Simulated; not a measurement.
Values are calculated unless marked as measured or tabulated.
Task: These are the eigenvalues of the occupied orbitals of an atom or ion with whole-number occupations (hartree). Code: a radial shooting solver on a logarithmic mesh with Libxc functionals. Model: scalar-relativistic Kohn-Sham, r2SCAN, spin-polarised, spherical densities, finite nucleus; meta-GGA in the generalised Kohn-Sham scheme; Fermi nuclear charge, rms radius of each element as measured or else 0.836 A^(1/3) + 0.57 fm.

| orbital | eigenvalue |
|---|---|
| 1s down | -3528.254 |
| 1s up | -3528.254 |
| 2s up | -641.9299 |
| 2s down | -641.9283 |
| 2p up | -546.2263 |
| 2p down | -546.2250 |
| 3s up | -158.0999 |
| 3s down | -158.0996 |
| 3p up | -130.8370 |
| 3p down | -130.8366 |
| 3d up | -104.2030 |
| 3d down | -104.2020 |
| 4s up | -38.53138 |
| 4s down | -38.53024 |
| 4p up | -29.56613 |
| 4p down | -29.56521 |
| 4d up | -19.52016 |
| 4d down | -19.51898 |
| 4f up | -8.55053 |
| 4f down | -8.54900 |
| 5s up | -8.29335 |
| 5s down | -8.28762 |
| 5p up | -5.71069 |
| 5p down | -5.70566 |
| 5d up | -2.79329 |
| 5d down | -2.78908 |
| 6s up | -1.89256 |
| 6s down | -1.87561 |
| 6d up | -0.73863 |

Which element is it, and in what charge state? The configuration may be excited. Open shells, if any, are filled with parallel spins first.

Result: Z = 85, astatine, charge +3: At3+ in [Hg] 6d2. The list shows which subshells hold electrons but not how many an open one holds; the 1s level, -3528.3 hartree, gives Z - s = 84.0 by -(Z - s)^2/2, which with screening and relativity narrows Z to a few neighbours, and the depths of the outer levels then fix element, charge and occupations together.

The calculation behind this took 0.33 s of wall time on one thread of Arm Neoverse N1. The host was shared, so the time is rough.
